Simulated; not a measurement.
Basis sets compared for the cluster KC4. The state is a doublet with charge 0. Geometry r2SCAN-D4/def2-SVP. The program on 2 threads of Arm Neoverse V2 on a shared host; times are rough, and most runs start from earlier orbitals.

```xyz
5

K     1.256   -1.501   -0.623
C     0.088    0.772    0.557
C    -0.887    0.279   -0.221
C     1.161    0.927    1.252
C    -1.617   -0.477   -0.966
```

The structure comes from a short search, and lower isomers may exist.

Binding counts from free atoms (K doublet, C triplet) in the same basis, without a counterpoise term.

| level | functions | energy (Eh) | HOMO (eV) | LUMO (eV) | binding per atom (eV) | wall time |
| --- | --- | --- | --- | --- | --- | --- |
| PBE-D4/def2-SVP | 80 | -751.5293 | -5.14 | -4.80 | 4.96 | 4.3 s |
| PBE-D4/def2-TZVP | 157 | -751.7787 | -5.29 | -4.91 | 4.92 | 8.5 s |
| r2SCAN-D4/def2-TZVP | 157 | -752.0640 | -5.48 | -4.60 | 4.69 | 20 s |
| PBE0-D4/def2-SVP | 80 | -751.5760 | -6.22 | -3.82 | 4.74 | 3.4 s |
| PBE0-D4/def2-TZVP | 157 | -751.8235 | -6.30 | -3.87 | 4.70 | 11 s |

Problem. Estimate the rows for PBE-D4/def2-TZVPD, r2SCAN-D4/def2-TZVPD, PBE0-D4/def2-TZVPD.

Solution. 
```
               level  functions  energy (Eh)  HOMO (eV)  LUMO (eV)  binding per atom (eV)  wall time
   PBE-D4/def2-TZVPD        184    -751.7797      -5.31      -4.93                   4.92       10 s
r2SCAN-D4/def2-TZVPD        184    -752.0648      -5.49      -4.60                   4.69       33 s
  PBE0-D4/def2-TZVPD        184    -751.8244      -6.32      -3.89                   4.70       19 s
```
